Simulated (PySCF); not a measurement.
## Telling isomers of C₄H₅F₃ apart by NMR

Averaged over atoms made equivalent by symmetry, fast rotation or ring inversion, non-relativistic Hamiltonian, single conformer, isolated molecule. B3LYP/pcJ-1 coupling constants (spin–dipole term left out of most H,H and C,H couplings); shieldings: GIAO PBE0/pcSseg-1; geometry from PBE0-D3(BJ)/def2-SVP; PySCF 2.14.0 with density-fitted response routines.

References, each an isolated molecule treated in the same way: TMS for ¹H (31.27 ppm) and ¹³C (184.41 ppm). Multiplet labels drop J under 1 Hz and among equivalent protons, and merge close values. Unscaled 3J(H,H) run several per cent high. One-bond C–F couplings are unscaled and too large by tens of Hz. Shifts are as computed. Against solution values, carbons near 30 ppm lie about +2 ppm off and those near 130 ppm about +5 ppm. Of 1309 compounds with measured shifts, 239 miss one by over three times the rms of a fit or turn the order of signals round; such compounds aren't used in these exercises.

(1) Tabulate the signals of `FC(F)(F)C1CC1`, `C[C@]1(F)CC1(F)F` and their relative energies.

(2) What is the quickest way to tell FC(F)(F)C1CC1 from C[C@]1(F)CC1(F)F?

Results:

(1) 
```tsv
SMILES	carbon types	δC	δH	E rel. (kcal/mol)
FC(F)(F)C1CC1	1×C 1×CH 2×CH2	131.7, 15.0, 3.4	1.13 (m, 1H), 0.74 (m, 2H), 0.64 (m, 2H)	0.0
C[C@]1(F)CC1(F)F	2×C 1×CH2 1×CH3	112.7, 75.8, 23.5, 17.1	1.60 (dt, 3H), 1.49 (m, 1H), 1.01 (m, 1H)	21.1
```

Energies are electronic energies at PBE0/pcSseg-1 on these geometries, without zero-point or thermal terms, each for the one conformer computed, which needn't be the lowest.

(2) Count the carbon signals: 3 against 4. The first has a three-membered-ring carbon (CH) at 15.0 ppm, the second a methyl carbon (CH3) at 17.1 ppm. Their most deshielded carbons lie at 131.7 and 112.7 ppm. In the proton spectra the most deshielded non-exchanging signals are 1.13 (m, 1H) and 1.60 (dt, J = 18.9, 2.5 Hz, 3H).

Wall-clock times with 12 atoms in the input: PBE0/pcSseg-1 NMR shielding (2 runs), 9.5 to 14 s each; B3LYP/pcJ-1 indirect spin-spin coupling (2 runs), 33 to 41 s each. They ran on one thread (processor not recorded). Each time covers all that its run computed.
